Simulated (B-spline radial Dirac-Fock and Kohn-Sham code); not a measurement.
Method: Dirac-Fock energy differences between relaxed states, corrected for Breit and QED terms. Computed with an atomic code on a B-spline grid. Free neutral atoms.

Question: Order these X-ray lines by photon energy, lowest first.
A. Kr Lα1
B. Rn Mζ1
C. Pd Lℓ
D. Tl Mζ1
E. Yb Mβ
F. Se Lβ4

Answer: F (1489.3 eV), E (1568.9 eV), A (1587.2 eV), D (1774.1 eV), B (2089.1 eV), C (2501.4 eV).
